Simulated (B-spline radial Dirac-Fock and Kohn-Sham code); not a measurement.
Core and valence levels of U¹³⁺

System: the U¹³⁺ ion, configuration [Xe] 4f14 5d10 6s1; nuclear rms radius 5.8571 fm (A = 238).

Calculated with a radial atomic solver, using Dirac-Fock (average of configuration) total-energy differences with a finite nucleus, the Breit interaction including its frequency dependence, and self-energy and vacuum-polarisation corrections. No correlation. Energies are counted from the vacuum level. Not every subshell is listed.

All terms are in eV, carry their sign (relaxation lowers the binding energy) and add up to the binding energy; ⟨r⟩ is the mean radius of the orbital in the initial state.

| subshell | −ε (Koopmans) | relaxation | Gaunt | retardation | QED | binding energy | ⟨r⟩ (bohr) |
| --- | --- | --- | --- | --- | --- | --- | --- |
| 1s | 116648.9 | -98.23 | -531.01 | 51.29 | -256.13 | 115814.9 | 0.014 |
| 2s | 22143.8 | -56.37 | -64.50 | 5.00 | -42.35 | 21985.5 | 0.057 |
| 2p1/2 | 21334.0 | -62.12 | -108.93 | 10.45 | -3.29 | 21170.1 | 0.046 |
| 2p3/2 | 17502.5 | -56.06 | -69.10 | 16.45 | -5.50 | 17388.2 | 0.056 |
| 3s | 5829.1 | -29.34 | -12.74 | 0.98 | -9.96 | 5778.0 | 0.147 |
| 3p1/2 | 5461.6 | -30.85 | -21.57 | 1.70 | -1.07 | 5409.8 | 0.138 |
| 3p3/2 | 4569.6 | -27.55 | -13.21 | 3.32 | -1.47 | 4530.7 | 0.157 |
| 3d3/2 | 3990.1 | -31.22 | -9.63 | 0.94 | 0.70 | 3950.9 | 0.135 |
| 3d5/2 | 3810.5 | -30.13 | -6.75 | 1.03 | 0.25 | 3774.9 | 0.141 |
| 4s | 1683.3 | -10.88 | -2.94 | 0.23 | -2.64 | 1667.1 | 0.320 |
| 4p1/2 | 1516.5 | -10.89 | -5.06 | 0.38 | -0.22 | 1500.7 | 0.318 |
| 4p3/2 | 1280.7 | -9.23 | -2.80 | 0.80 | -0.34 | 1269.1 | 0.353 |
| 4d3/2 | 1014.1 | -9.49 | -1.60 | 0.13 | 0.21 | 1003.3 | 0.350 |
| 4d5/2 | 970.4 | -9.00 | -0.91 | 0.16 | 0.10 | 960.7 | 0.361 |
| 4f5/2 | 618.6 | -9.79 | 0.06 | -0.09 | 0.19 | 609.0 | 0.350 |
| 4f7/2 | 607.3 | -9.53 | 0.37 | -0.08 | 0.14 | 598.2 | 0.356 |
| 5p1/2 | 474.5 | -2.04 | -1.12 | 0.08 | -0.04 | 471.4 | 0.693 |
| 5p3/2 | 417.6 | -1.58 | -0.58 | 0.18 | -0.06 | 415.5 | 0.762 |
| 5d3/2 | 313.0 | -1.33 | -0.23 | 0.02 | 0.06 | 311.5 | 0.834 |
| 5d5/2 | 304.1 | -1.20 | -0.10 | 0.03 | 0.03 | 302.8 | 0.857 |
| 6s | 228.1 | -0.26 | -0.20 | 0.01 | -0.20 | 227.5 | 1.299 |

For the deepest level, K (1s), the Breit terms make up -0.414 % of the binding energy, QED -0.221 % and orbital relaxation -0.085 %.

Spin-orbit splittings: 2p 3781.9 eV, 3p 879.1 eV, 3d 176.0 eV, 4p 231.6 eV, 4d 42.62 eV, 4f 10.71 eV, 5p 55.87 eV, 5d 8.71 eV.

Going to the tabulated ground configuration of the next ion removes an electron from P1 (6s), computed at 227.5 eV. NIST lists 227 ± 3 eV as the ionisation energy of this species (theoretical), -0.47 eV from the computed value, within the stated uncertainty.
